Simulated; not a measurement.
Be I, configuration [He] 2s2 (the NIST ground configuration).

Calculated with a radial shooting solver on a logarithmic mesh with Libxc functionals: scalar-relativistic Kohn-Sham, AM05, spin-polarised, spherical densities, finite nucleus; Fermi nuclear charge, rms radius 2.519 fm.

Energy parts (hartree):
| part | energy |
|---|---|
| total | -14.49624 |
| kinetic | 14.38059 |
| electron-nucleus | -33.43578 |
| Hartree | 7.12690 |
| exchange-correlation | -2.56795 |

Orbitals (lengths in bohr, moments of r in powers of bohr):
orbital  occ.  eigenvalue (hartree)     <r>
1s          2              -3.86025  0.4229
2s          2              -0.20307   2.618

The highest occupied level is 2s at -5.526 eV. For comparison, the ionisation energy in NIST's Atomic Spectra Database is 9.323 eV (measured). In exact Kohn-Sham theory the highest level is minus the ionisation energy, but local and semilocal functionals leave it too shallow, through self-interaction and a potential that decays too fast; potentials with the right tail come closer.

The run behind this took 0.04 s on one thread (processor not recorded).
